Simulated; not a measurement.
CH$_{3}$Al$_{2}$I (`[I][Al]1[CH2][AlH]1`), relaxed with RKS PBE0-D4/def2-TZVP from a PBE-D4/def2-SVP geometry. The force threshold is 0.005 eV/Å; the program also tests the step.

Charge 0, multiplicity 1. I takes the def2 core potential.

Start:

```xyz
7

I     1.572    3.003   -1.456
Al    0.928    0.785   -0.477
C    -0.821   -0.001    0.052
Al    0.487   -1.339    0.680
H    -1.827    0.318    0.394
H    -0.899   -0.323   -1.036
H     0.561   -2.443    1.844
```

```
        step  energy (eV)  largest force (eV/Å)  largest move (Å)
           1  -22374.6490                 0.462             0.000
           2  -22374.6698                 0.179             0.036
           3  -22374.6732                 0.045             0.017
           4  -22374.6733                 0.041             0.019
           5  -22374.6737                 0.018             0.008
6 (rejected)  -22374.6737                 0.045             0.021
           7  -22374.6739                 0.006             0.011
           8  -22374.6740                 0.010             0.022
           9  -22374.6741                 0.005             0.006
          10  -22374.6741                 0.002             0.004
```

End:

```xyz
7

I     1.580    2.990   -1.430
Al    0.903    0.792   -0.492
C    -0.815    0.014    0.043
Al    0.489   -1.287    0.706
H    -1.800    0.342    0.375
H    -0.913   -0.405   -0.994
H     0.555   -2.446    1.792
```

Hardware: 2 threads of an Arm Neoverse V1 on a shared host. Wall time 54 s, peak host memory 0.44 GiB.
